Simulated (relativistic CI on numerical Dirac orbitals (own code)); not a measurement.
**Line list: Electric-dipole lines, Og93+**

Computed by Dirac-Coulomb-Breit CI, separate exchange-only KLI orbitals for each configuration, model QED (radiative potential, 1s self-energy scaled to tabulated hydrogen-like ionisation energies up to Z = 110 and extrapolated), unscaled Slater integrals (own radial code, finite nucleus).

CI space (outside the closed core [Ne]): 3s2 3p6 3d7, 3s2 3p5 3d8, 3s2 3p4 3d9, 3s 3p6 3d8, 3s2 3p6 3d6 4s, 3p6 3d9, 3s 3p5 3d9, 3s2 3p6 3d6 4p, 3s2 3p6 3d6 4d, 3s2 3p4 3d8 4s, 3s2 3p5 3d7 4s, 3s2 3p6 3d5 4s2, 3s2 3p6 3d6 4f, 3s2 3p4 3d8 4p, 3s2 3p6 3d5 4s 4p, 3s2 3p5 3d7 4p, 3s2 3p4 3d8 4d, 3s2 3p6 3d5 4s 4d, 3s2 3p6 3d5 4p2, 3s2 3p5 3d6 4s2, 3s2 3p6 3d6 5s, 3s2 3p5 3d7 4d, 3s 3p5 3d8 4s, 3s2 3p6 3d6 5p, 3s2 3p5 3d7 4f, 3s2 3p6 3d6 5d, 3s2 3p6 3d6 5f, 3s 3p6 3d7 4s, 3s 3p5 3d8 4d, 3s2 3p5 3d7 5s, 3s 3p6 3d7 4p, 3p6 3d8 4s, 3p6 3d8 4p, 3p6 3d7 4s2. Levels of other configurations are missing.

```tsv
λ vac (Å)	Lower	Upper	A (s⁻¹)	log gf	S velocity/length
2.1311	3s2 3p6 3d7 4F_9/2 [1]	3s2 3p5 3d7 4s 4D°_7/2 [174]	1.03e+14	-0.25	0.98
2.1322	3s2 3p6 3d7 2H_11/2 [6]	3s2 3p5 3d7 4s 2G°_9/2 [324]	2.18e+14	0.17	0.98
2.1375	3s2 3p6 3d7 4F_9/2 [1]	3s2 3p5 3d7 4s 2F°_7/2 [171]	1.61e+14	-0.05	0.98
2.1380	3s2 3p6 3d7 2H_11/2 [6]	3s2 3p5 3d7 4s 2H°_11/2 [312]	1.20e+14	0.00	0.98
2.1406	3s2 3p6 3d7 4F_9/2 [1]	3s2 3p5 3d7 4s 4F°_9/2 [168]	1.54e+14	0.03	0.98
2.1506	3s2 3p6 3d7 4F_9/2 [5]	3s2 3p5 3d7 4s 2G°_9/2 [284]	1.45e+14	0.00	0.98
2.1525	3s2 3p6 3d7 2H_11/2 [6]	3s2 3p5 3d7 4s 2H°_11/2 [292]	1.89e+14	0.20	0.98
2.1598	3s2 3p6 3d7 2F_7/2 [10]	3s2 3p5 3d7 4s 2G°_9/2 [290]	1.74e+14	0.08	0.98
2.1608	3s2 3p6 3d7 4F_9/2 [1]	3s2 3p5 3d7 4s 2G°_9/2 [146]	1.87e+14	0.12	0.98
2.1614	3s2 3p6 3d7 4P_5/2 [8]	3s2 3p5 3d7 4s 4D°_7/2 [270]	2.33e+14	0.12	0.98
2.1617	3s2 3p6 3d7 4F_7/2 [4]	3s2 3p5 3d7 4s 4G°_9/2 [255]	1.32e+14	-0.03	0.98
2.1622	3s2 3p6 3d7 2H_11/2 [6]	3s2 3p5 3d7 4s 2I°_13/2 [267]	2.46e+14	0.38	0.98
2.1639	3s2 3p6 3d7 2D_5/2 [3]	3s2 3p5 3d7 4s 2F°_7/2 [160]	2.36e+14	0.12	0.98
2.1648	3s2 3p6 3d7 4F_7/2 [4]	3s2 3p5 3d7 4s 4G°_9/2 [252]	1.40e+14	-0.01	0.98
2.1648	3s2 3p6 3d7 4F_9/2 [1]	3s2 3p5 3d7 4s 4G°_11/2 [136]	1.64e+14	0.14	0.98
2.1657	3s2 3p6 3d7 4F_9/2 [5]	3s2 3p5 3d7 4s 4G°_11/2 [253]	2.16e+14	0.26	0.98
2.1676	3s2 3p6 3d7 4F_9/2 [1]	3s2 3p5 3d7 4s 4G°_11/2 [130]	1.67e+14	0.15	0.98
2.1693	3s2 3p6 3d7 2P_3/2 [2]	3s2 3p5 3d7 4s 2D°_5/2 [148]	1.62e+14	-0.17	0.98
2.3354	3s2 3p6 3d7 4F_9/2 [1]	3s2 3p6 3d6 4p 2H°_11/2 [107]	1.18e+14	0.07	0.99
2.3358	3s2 3p6 3d7 4F_9/2 [1]	3s2 3p6 3d6 4p 4F°_9/2 [106]	1.09e+14	-0.05	0.99
2.3385	3s2 3p6 3d7 2H_11/2 [6]	3s2 3p6 3d6 4p 2H°_11/2 [200]	1.37e+14	0.13	0.99
2.3389	3s2 3p6 3d7 4F_9/2 [1]	3s2 3p6 3d6 4p 4D°_7/2 [102]	8.99e+13	-0.23	0.99
2.7272	3s2 3p6 3d7 2H_9/2 [15]	3s2 3p5 3d8 2F°_7/2 [170]	2.57e+14	0.36	1.00
2.7357	3s2 3p6 3d7 2G_7/2 [16]	3s2 3p5 3d8 2D°_5/2 [167]	2.51e+14	0.23	1.00
2.7414	3s2 3p6 3d7 4F_9/2 [5]	3s2 3p5 3d8 2G°_9/2 [86]	1.31e+14	0.17	1.01
2.7423	3s2 3p5 3d8 2G°_9/2 [39]	3s2 3p4 3d9 2F_7/2 [340]	3.50e+14	0.50	0.93
2.7453	3s2 3p6 3d7 4F_7/2 [4]	3s2 3p5 3d8 4D°_7/2 [84]	1.22e+14	0.04	1.01
2.7474	3s2 3p5 3d8 2H°_11/2 [31]	3s2 3p4 3d9 2G_9/2 [315]	4.02e+14	0.66	0.93
2.7492	3s2 3p6 3d7 2H_11/2 [6]	3s2 3p5 3d8 2G°_9/2 [86]	2.92e+14	0.52	1.00
2.7500	3s2 3p6 3d7 4F_9/2 [5]	3s2 3p5 3d8 4D°_7/2 [84]	1.20e+14	0.04	1.00
2.7513	3s2 3p6 3d7 2F_7/2 [10]	3s2 3p5 3d8 2F°_5/2 [94]	2.35e+14	0.20	1.00
2.7605	3s2 3p6 3d7 4P_5/2 [8]	3s2 3p5 3d8 4D°_7/2 [84]	1.49e+14	0.14	1.01
2.7644	3s2 3p6 3d7 2H_9/2 [15]	3s2 3p5 3d8 2H°_9/2 [147]	1.76e+14	0.31	1.01
2.8738	3s2 3p5 3d8 2F°_7/2 [20]	3s 3p6 3d8 2D_5/2 [122]	2.47e+14	0.26	0.93
2.8754	3s2 3p5 3d8 4G°_11/2 [18]	3s 3p6 3d8 4F_9/2 [121]	3.12e+14	0.59	0.93
2.8787	3s2 3p5 3d8 4G°_9/2 [29]	3s 3p6 3d8 4F_7/2 [241]	2.70e+14	0.43	0.93
2.8840	3s2 3p5 3d8 2H°_11/2 [31]	3s 3p6 3d8 2G_9/2 [244]	2.07e+14	0.41	0.92
7.2927	3s2 3p6 3d6 4p 2G°_9/2 [66]	3s2 3p6 3d6 4d 2H_11/2 [277]	5.93e+13	0.75	1.03
7.6233	3s2 3p6 3d6 4s 4F_9/2 [60]	3s2 3p6 3d6 4p 4G°_11/2 [232]	5.44e+13	0.75	1.02
9.1975	3s2 3p6 3d7 4F_9/2 [1]	3s2 3p5 3d8 2F°_7/2 [24]	1.86e+13	0.28	0.98
9.2900	3s2 3p6 3d7 4F_9/2 [5]	3s2 3p5 3d8 2G°_7/2 [38]	1.48e+13	0.19	0.98
9.3263	3s2 3p6 3d7 2D_5/2 [3]	3s2 3p5 3d8 2P°_3/2 [27]	1.41e+13	-0.13	0.99
9.3422	3s2 3p6 3d7 2H_11/2 [6]	3s2 3p5 3d8 2G°_9/2 [39]	1.53e+13	0.30	0.97
9.4558	3s2 3p6 3d7 2D_5/2 [3]	3s2 3p5 3d8 2D°_5/2 [26]	9.65e+12	-0.11	1.01
9.5520	3s2 3p6 3d7 4F_9/2 [1]	3s2 3p5 3d8 4F°_9/2 [21]	9.53e+12	0.12	0.99
```

Terms are leading LS components. Brackets give the number of a level in order of energy, since labels repeat. The list gives strong lines, with weight on those to low levels, among the lowest 400 of 9845 levels, so that lines to higher ones, which can be the strongest, are missing. Levels whose partners in the same complex of configurations lie outside the list can be far off, and so can their lines. Rates are taken at the computed energies, electric ones in the length gauge. A velocity-to-length ratio far from 1 marks an uncertain rate.

At this charge energies of transitions that change n are usually good to better than 1 %, and those within a shell (Δn = 0) to a few per cent.

LS names give the leading component of a level, which can be under half, so a name can repeat, a term be missing and a line seem to break the LS rules.

Run time: the run behind this needed 12 s (wall time) on one thread (processor not recorded).
